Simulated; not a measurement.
Consider the formal exchange of groups at the Se–C bond: `B[Se]C(C)O` + `CF` → `B[Se]CF` + `CCO`.

Gas-phase electronic energies from the program, PBE0-D4/def2-TZVP geometries. CCSD(T)/CBS is the MP2 limit (def2-TZVPP, def2-QZVPP) plus CCSD(T) − MP2 in def2-TZVPP, frozen cores. This one scheme is used for every species. Functionals use def2-TZVPP. For Se outer-core shells are correlated without core-valence functions, which leaves a few kJ/mol of doubt a bond. Scalar relativity is left out up to krypton. One conformer a species, not always the lowest.

CCSD(T)/CBS gives +0.19 eV.

Another level gave +0.14 eV. Which?
A. r2SCAN-D4/def2-TZVPP
B. ωB97X-V/def2-TZVPP
C. MP2/def2-TZVPP
D. HF/def2-TZVPP

B. ωB97X-V 0.14, r2SCAN-D4 0.18, MP2/def2-TZVPP 0.22, HF/def2-TZVPP 0.08 eV.

Largest T1 diagnostic among the species: 0.013.

The D4 term adds +0.06 eV with B3LYP and +0.03 eV with PBE0; it sums over pairs of atoms, weighted by their polarisabilities, and B3LYP, whose exchange is more repulsive, gets the larger term. In def2-TZVPP, CCSD(T) changes the Hartree–Fock value by +0.10 eV (the triples alone add +0.03 eV) and MP2 changes it by +0.15 eV.

B3LYP here is the variant with VWN-RPA as its local correlation; programs differ in this.

CCSD(T)/CBS has its own doubt, a few kJ/mol and more with outer-core shells, so smaller differences from it don't rank the levels.

Wall times of runs on species here (5 to 12 atoms): PBE0-D4/def2-TZVPP single point (4 runs), 0.55 to 4.1 s each; wB97X-V/def2-TZVPP single point (4 runs), 1.8 to 10 s each; PBE0-D4/def2-TZVP relaxation (4 runs), 4.2 s to 4 min each; CCSD(T)/def2-TZVPP single point (4 runs), 1.5 s to 5.7 min each. They ran on 2 to 4 threads of Arm Neoverse V1 (where recorded). Some hosts were shared, and the program was a development build.
